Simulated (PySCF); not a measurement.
Ga(Cl)(OH)2(SH2) (ClGaH4O2S), SMILES S.[Ga]([OH])([Cl])[OH] (of its parts, which are bonded in the computed structure), neutral, multiplicity 1.

Geometry: B3LYP-D3(BJ)/def2-SVP. The structure was generated by enumeration; whether it is a known compound was not checked. One conformer was computed; it need not be the lowest.

Two levels are set side by side: TDA-PBE/def2-SVPD (PySCF) and TDA-M06-2X/def2-SVPD (PySCF). Vertical, same geometry. The lowest singlet is HOMO→LUMO 99 % with PBE and HOMO→LUMO+1 77 % with the other functional; states are paired by order. Differences are taken from unrounded values.

```
quantity                               TDA-M06-2X
-------------------------------------  ----------
lowest singlet excitation (eV)               6.71
lowest triplet excitation (TDA) (eV)         6.39
first bright state (f over 0.05) (eV)        7.07
its oscillator strength                      0.17
```

**Question.** What does TDA-PBE give, and how far is it from TDA-M06-2X? (An estimate is asked for; the answer gives what the named calculation found.)

**Answer.** 
```
quantity                               TDA-PBE  TDA-PBE minus TDA-M06-2X
-------------------------------------  -------  ------------------------
lowest singlet excitation (eV)            5.39                     -1.32
lowest triplet excitation (TDA) (eV)      5.16                     -1.23
first bright state (f over 0.05) (eV)     5.53                     -1.54
its oscillator strength                   0.08                     -0.10
```

Functionals without exact exchange tend to place singlet excitations lower, as here. Differences between two approximate levels are no errors against the true value.

Rough cost on one machine, each run with all the roots and properties that it gave: TDA-M06-2X against TDA-PBE about 10 times.
